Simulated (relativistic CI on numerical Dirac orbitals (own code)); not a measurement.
**Inner-shell lines of Bh⁹⁵⁺**

Method of calculation: Dirac-Coulomb-Breit CI, orbitals from a KLI potential per configuration, model QED (radiative potential, 1s self-energy scaled to tabulated hydrogen-like ionisation energies), valence Slater integrals scaled by 0.85 (own radial code, finite nucleus).

Configurations in the expansion (outside the closed core 1s2 2p6): 2s²3s², 2s3s²3p, 2s3s²4p, 2s²3s3p, 2s3s3p², 2s3s3p4p. Levels of other configurations are missing.

The table holds the strongest lines. The upper levels have an inner-shell vacancy. Auger decay, open to those above the ionisation limit, is not computed, and radiative decays to configurations outside the model are missing too. Absolute energies can be off by a few tenths of a per cent, and at this charge the scaling can make term splittings too narrow, so close lines can change order. LS names give the leading component, which can be well under half, for lower levels too. Brackets number the levels in order of energy.

```tsv
λ (Å)	Upper	Lower	A (s⁻¹)	gA (s⁻¹)
0.468774	2s3s3p² ⁵P2 [12]	2s²3s3p ³P°2 [4]	1.24e+15	6.19e+15
0.468752	2s3s3p² ⁵P1 [8]	2s²3s3p ³P°1 [3]	2.64e+15	7.92e+15
0.468744	2s3s3p² ³D2 [15]	2s²3s3p ¹P°1 [5]	9.52e+14	4.76e+15
0.468373	2s3s3p² ³D3 [13]	2s²3s3p ³P°2 [4]	2.65e+15	1.85e+16
0.468365	2s3s²3p ³P°1 [6]	2s²3s² ¹S0 [1]	2.68e+15	8.03e+15
0.468334	2s3s3p² ¹P1 [17]	2s²3s3p ¹P°1 [5]	2.30e+15	6.91e+15
0.468334	2s3s3p² ⁵P1 [8]	2s²3s3p ³P°0 [2]	1.33e+15	4.00e+15
0.468234	2s3s3p² ³P1 [14]	2s²3s3p ³P°2 [4]	2.05e+15	6.16e+15
0.467813	2s3s3p² ³D2 [15]	2s²3s3p ³P°2 [4]	9.84e+14	4.92e+15
0.467761	2s3s3p² ¹D2 [19]	2s²3s3p ¹P°1 [5]	1.61e+15	8.07e+15
0.467637	2s3s3p² ³P0 [9]	2s²3s3p ³P°1 [3]	3.79e+15	3.79e+15
0.429883	2s3s3p² ³P1 [14]	2s²3s3p ³P°0 [2]	1.21e+15	3.64e+15
0.42988	2s3s3p² ³D2 [15]	2s²3s3p ³P°1 [3]	1.42e+15	7.08e+15
0.429536	2s3s3p² ¹P1 [17]	2s²3s3p ³P°1 [3]	1.18e+15	3.54e+15
0.429472	2s3s²3p ¹P°1 [11]	2s²3s² ¹S0 [1]	1.66e+15	4.98e+15
0.42943	2s3s3p² ¹P1 [23]	2s²3s3p ¹P°1 [5]	2.11e+15	6.34e+15
0.429284	2s3s3p² ³P2 [21]	2s²3s3p ³P°2 [4]	2.15e+15	1.07e+16
0.35812	2s3s3p4p ³D2 [30]	2s²3s3p ³P°1 [3]	9.37e+14	4.69e+15
0.357627	2s3s3p4p ³D3 [45]	2s²3s3p ³P°2 [4]	9.71e+14	6.80e+15
0.357198	2s3s3p4p ³D2 [51]	2s²3s3p ¹P°1 [5]	7.25e+14	3.62e+15
```

Timing: the run behind this needed 0.35 s on one thread (processor not recorded).
